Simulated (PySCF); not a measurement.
BH₆N, SMILES [BH3-][NH3+]. Heavy atoms are numbered as in [BH3-:1][NH3+:2]. Hydrogens are named by the atom that carries them.

Geometry: PBE-D3(BJ)/def2-TZVP.

Method: PBE0/def2-TZVPD (PySCF).

Mulliken values depend strongly on the basis, most of all with diffuse functions as here. ESP charges are fitted to the potential on shells at 1.4 to 2.0 van der Waals radii. Atomic charges (e), one atom of each kind:

```tsv
atom	meta-Löwdin	IAO	ESP fit	Mulliken
B1 (BH3)	-0.42	?	0.30	-0.39
N2 (NH3)	-0.30	?	-0.60	-0.40
H on B1	-0.03	?	-0.21	-0.02
H on N2	0.27	?	0.31	0.28
```

Q: Complete the blanks. (Estimate from the structure and the level; the computed values follow.)

A: 
- B1 (BH3), IAO: -0.39
- N2 (NH3), IAO: -0.43
- H on B1, IAO: -0.03
- H on N2, IAO: 0.30
